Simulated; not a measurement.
Consider the formal exchange of groups at the Si–C bond: `CC[SiH2]S` + `N[C](=O)[GeH2][OH]` → `[OH][GeH2][SiH2]S` + `CCC(N)=O`.

Calculated with an electronic-structure code (gas phase, PBE0-D4/def2-TZVP geometries, no zero-point term in ΔE). CCSD(T)/CBS adds triple-zeta CCSD(T) − MP2 to the extrapolated MP2 energy (def2 sets, frozen cores). Functionals use def2-TZVPP. B3LYP here is the variant with VWN-RPA as its local correlation; programs differ in this. For Ge outer-core shells are correlated without core-valence functions, which leaves a few kJ/mol of doubt a bond. Scalar relativity is left out up to krypton. One conformer a species, not always the lowest.

`CC[SiH2]S`:

Z-matrix (Å, degrees):
```
C
C 1 1.527
H 1 1.093 2 111.4
H 1 1.093 2 111.5 3 120.0
H 1 1.093 2 111.4 3 -120.0
Si 2 1.871 1 112.8 3 -60.7
H 2 1.095 1 111.0 3 60.6
H 2 1.096 1 110.5 3 178.1
S 6 2.143 2 113.0 1 178.5
H 6 1.489 2 109.5 1 -58.0
H 6 1.486 2 111.0 1 62.3
H 9 1.344 6 94.7 2 64.1
```

`N[C](=O)[GeH2][OH]`:

```xyz
10

N     1.727   -0.219    0.582
C     0.649   -0.382   -0.207
O     0.654   -1.084   -1.202
Ge   -1.087    0.536    0.201
O    -2.069   -0.050   -1.147
H     1.702    0.365    1.398
H     2.585   -0.695    0.349
H    -1.694    0.086    1.542
H    -0.972    2.071    0.153
H    -1.495   -0.628   -1.670
```

`[OH][GeH2][SiH2]S`:

```xyz
10

O    -0.742   -1.406    0.880
Ge   -1.121    0.221    0.214
Si    0.913    0.682   -0.937
S     2.453   -0.158    0.280
H    -1.402   -1.728    1.497
H    -2.383    0.117   -0.669
H    -1.412    1.183    1.386
H     0.874    0.103   -2.307
H     1.167    2.140   -1.055
H     1.653   -1.154    0.712
```

`CCC(N)=O`:

Z-matrix (Å, degrees):
```
C
C 1 1.515
H 1 1.091 2 111.0
H 1 1.092 2 110.7 3 120.4
H 1 1.090 2 110.5 3 -119.0
C 2 1.516 1 112.5 3 63.8
H 2 1.095 1 111.2 3 -59.4
H 2 1.097 1 110.4 3 -176.9
O 6 1.212 2 123.0 1 19.0
N 6 1.358 2 114.9 1 -162.0
H 10 1.005 6 118.5 2 -175.9
H 10 1.003 6 122.1 2 -0.6
```

```json
{"level": "PBE-D4", "ΔE (kcal/mol)": "-4.6", "difference from CCSD(T)/CBS": "-0.3"}
{"level": "r2SCAN-D4", "ΔE (kcal/mol)": "-4.3", "difference from CCSD(T)/CBS": "0.0"}
{"level": "PBE0-D4", "ΔE (kcal/mol)": "-5.7", "difference from CCSD(T)/CBS": "-1.4"}
{"level": "B3LYP-D4", "ΔE (kcal/mol)": "-4.4", "difference from CCSD(T)/CBS": "-0.1"}
{"level": "ωB97X-V", "ΔE (kcal/mol)": "-5.0", "difference from CCSD(T)/CBS": "-0.7"}
{"level": "ωB97M-V", "ΔE (kcal/mol)": "-4.0", "difference from CCSD(T)/CBS": "0.3"}
{"level": "B2PLYP", "ΔE (kcal/mol)": "-3.7", "difference from CCSD(T)/CBS": "0.6"}
{"level": "PBE", "ΔE (kcal/mol)": "-4.4", "difference from CCSD(T)/CBS": "-0.1"}
{"level": "r2SCAN", "ΔE (kcal/mol)": "-4.2", "difference from CCSD(T)/CBS": "0.1"}
{"level": "PBE0", "ΔE (kcal/mol)": "-5.5", "difference from CCSD(T)/CBS": "-1.2"}
{"level": "B3LYP", "ΔE (kcal/mol)": "-4.1", "difference from CCSD(T)/CBS": "0.2"}
{"level": "HF/def2-TZVPP", "ΔE (kcal/mol)": "-6.1", "difference from CCSD(T)/CBS": "-1.8"}
{"level": "MP2/def2-TZVPP", "ΔE (kcal/mol)": "-3.1", "difference from CCSD(T)/CBS": "1.2"}
{"level": "SCS-MP2/def2-TZVPP", "ΔE (kcal/mol)": "-3.3", "difference from CCSD(T)/CBS": "1.0"}
{"level": "CCSD/def2-TZVPP", "ΔE (kcal/mol)": "-4.5", "difference from CCSD(T)/CBS": "-0.2"}
{"level": "CCSD(T)/def2-TZVPP", "ΔE (kcal/mol)": "-3.9", "difference from CCSD(T)/CBS": "0.4"}
{"level": "HF/def2-QZVPP", "ΔE (kcal/mol)": "-5.9", "difference from CCSD(T)/CBS": "-1.6"}
{"level": "MP2/def2-QZVPP", "ΔE (kcal/mol)": "-3.3", "difference from CCSD(T)/CBS": "1.0"}
{"level": "SCS-MP2/def2-QZVPP", "ΔE (kcal/mol)": "-3.4", "difference from CCSD(T)/CBS": "0.9"}
{"level": "HF/CBS(def2)", "ΔE (kcal/mol)": "-5.9", "difference from CCSD(T)/CBS": "-1.6"}
{"level": "MP2/CBS(def2)", "ΔE (kcal/mol)": "-3.6", "difference from CCSD(T)/CBS": "0.7"}
{"level": "CCSD/CBS(def2)", "ΔE (kcal/mol)": "-4.9", "difference from CCSD(T)/CBS": "-0.6"}
{"level": "CCSD(T)/CBS", "ΔE (kcal/mol)": "-4.3", "difference from CCSD(T)/CBS": "0"}
```

Largest T1 diagnostic among the species: 0.015.

In def2-TZVPP, CCSD(T) changes the Hartree–Fock value by +2.1 kcal/mol (the triples alone add +0.5 kcal/mol) and MP2 changes it by +2.9 kcal/mol. From PBE to PBE0 (25 % exact exchange), in def2-TZVPP and without D4, ΔE moves by −1.2 kcal/mol.

CCSD(T)/CBS has its own doubt, a few kJ/mol and more with outer-core shells, so smaller differences from it don't rank the levels.

Wall-clock times of runs on species here (10 to 12 atoms): PBE-D4/def2-TZVPP single point (4 runs), 1.8 to 2.7 s each; r2SCAN-D4/def2-TZVPP single point (4 runs), 2.9 to 4.1 s each; wB97X-V/def2-TZVPP single point (4 runs), 5.5 to 7.5 s each; wB97M-V/def2-TZVPP single point (4 runs), 7 to 11 s each; PBE0-D4/def2-TZVP relaxation (4 runs), 23 to 93 s each; PBE0-D4/def2-TZVP vibrational analysis (3 runs), 2 to 2.6 min each. They ran on 4 threads of various AMD EPYC, Arm Neoverse and Intel Xeon processors. The hosts were shared, and the program was a development build.
